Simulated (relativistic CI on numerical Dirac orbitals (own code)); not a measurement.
Sensitivity of the levels of Md XLVIII to α and to the nuclear radius

Computed by Dirac-Coulomb-Breit CI, separate exchange-only KLI orbitals for each configuration, derivatives by finite differences, unscaled Slater integrals, QED left out (own radial code, finite nucleus).

CI space (outside the closed core [Ar] 3d10 4p6 4d10): 4s2 4f8, 4s 4f9, 4f10. Levels of other configurations are missing.

With x = (α/α₀)² − 1 an excitation energy changes as ω = ω₀ + qx; K = 2q/ω₀ is the relative enhancement. Terms are leading LS components, so labels can repeat. The field-shift factor is F = δν/δ⟨r²⟩ for the transition from the lowest level.

Lowest level 4s2 4f8 5G_6.

| Level | ω₀ (cm⁻¹) | q (cm⁻¹) | K | F (GHz/fm²) |
| --- | --- | --- | --- | --- |
| 4s2 4f8 3F_4 | 15211 | -4008 | -0.527 | -0.156 |
| 4s2 4f8 3P_2 | 62224 | 9382 | 0.302 | 3.47 |
| 4s2 4f8 3P_0 | 122678 | 54190 | 0.883 | 12.2 |
| 4s2 4f8 7F_5 | 136476 | 172600 | 2.53 | 30.5 |
| 4s2 4f8 7F_6 | 145111 | 151400 | 2.09 | 27.7 |
| 4s2 4f8 7F_3 | 152533 | 172300 | 2.26 | 30.9 |
| 4s2 4f8 5D_4 | 178018 | 153000 | 1.72 | 29.1 |
| 4s2 4f8 5D_1 | 180172 | 184300 | 2.05 | 33.6 |
| 4s2 4f8 3M_10 | 182262 | 144500 | 1.59 | 28.8 |
| 4s2 4f8 3I_7 | 189475 | 149300 | 1.58 | 29.3 |
| 4s2 4f8 3K_8 | 206136 | 150700 | 1.46 | 30.3 |
| 4s2 4f8 3G_5 | 210291 | 157400 | 1.5 | 31.1 |
| 4s2 4f8 3L_9 | 214555 | 150100 | 1.4 | 30.7 |
| 4s2 4f8 3F_3 | 223248 | 163700 | 1.47 | 32.4 |
| 4s2 4f8 3H_6 | 224239 | 152500 | 1.36 | 31.1 |
| 4s2 4f8 3H_5 | 225546 | 152300 | 1.35 | 30.9 |
| 4s2 4f8 3F_2 | 236976 | 165500 | 1.4 | 33.2 |
| 4s2 4f8 3I_7 | 238221 | 150900 | 1.27 | 31.5 |
| 4s2 4f8 3P_2 | 258162 | 170400 | 1.32 | 34.7 |
| 4s2 4f8 3F_4 | 262419 | 187400 | 1.43 | 37.4 |
| 4s2 4f8 5D_3 | 264514 | 168100 | 1.27 | 34.6 |
| 4s2 4f8 5H_6 | 268836 | 165400 | 1.23 | 34.6 |
| 4s2 4f8 3H_4 | 272371 | 162900 | 1.2 | 34.2 |

At this charge energies of transitions that change n are usually good to better than 1 %, and those within a shell (Δn = 0) to a few per cent.
